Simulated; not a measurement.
```yaml
crystal:
  periodic: [false, false, false]
  atoms:
    - {symbol: Ti, position_ang: [1.080305, -0.698724, 0.277567]}
    - {symbol: Ti, position_ang: [-0.654605, 0.504379, 1.024411]}
    - {symbol: Si, position_ang: [-0.425709, 0.194334, -1.301988]}
basis:
  gaussian: {orbitals: def2-TZVP, initial_orbitals: start.molden}
hamiltonian: {xc: pbe}
correlation: {method: rpa}
scf: {omitted_lower_state_checks: [starts]}
```

The file start.molden holds the orbitals of an earlier run on this structure, at another level or in another basis.

```sh
$ dft run in.yaml --threads 4 --pin off --events-out ev --progress --plain --max-ram 3916MiB
```

Shortened log:

```
Functional definition: PBE
1018 factors; integrals over basis functions are off by at most 7.7e-4 eV
mean field evaluation 1: about -54087.2949 eV, gradient 1.0e1 eV
mean field evaluation 2: about -54087.4996 eV, gradient 6.9e-1 eV
mean field evaluation 4: about -54087.5081 eV, gradient 1.3e-1 eV
mean field evaluation 8: about -54087.5082 eV, gradient 1.3e-4 eV
mean field evaluation 16: about -54087.6617 eV, gradient 1.7e0 eV
mean field -54087.69707271 eV, -1987.6862054643 hartree, gradient 7.6e-7 eV, S^2 0.000000; 1 other end points of the search recorded, 0 dependent functions left out; unrestricted orbitals would lower it
mean field evaluation 32: about -54022.8629 eV, gradient 3.0e1 eV
15 core orbitals not correlated: weight in the atoms' cores, before any rotation towards them, 1.000 or more for the frozen orbitals, at most 0.000 for the correlated occupied ones
reference -54022.72117775 eV, -1985.2983853666 hartree; 14, 14 occupied and 98, 98 virtual orbitals, 1018 factors
Error: the energy between an occupied orbital and the lowest state that it is excited into in its spin channel is -0.0369 eV and must be positive: a state without a gap has no random-phase energy
```

(1) Can the result of this run be used?

Results:

(1) No. The run stopped with an error. The reference has no gap: an occupied orbital lies above an empty one, and the correlation energy can't be formed.

The run behind this (3 atoms in its input) lasted 9 s of wall time on 4 threads of Arm Neoverse V2. The host was shared, and the program was a development build.
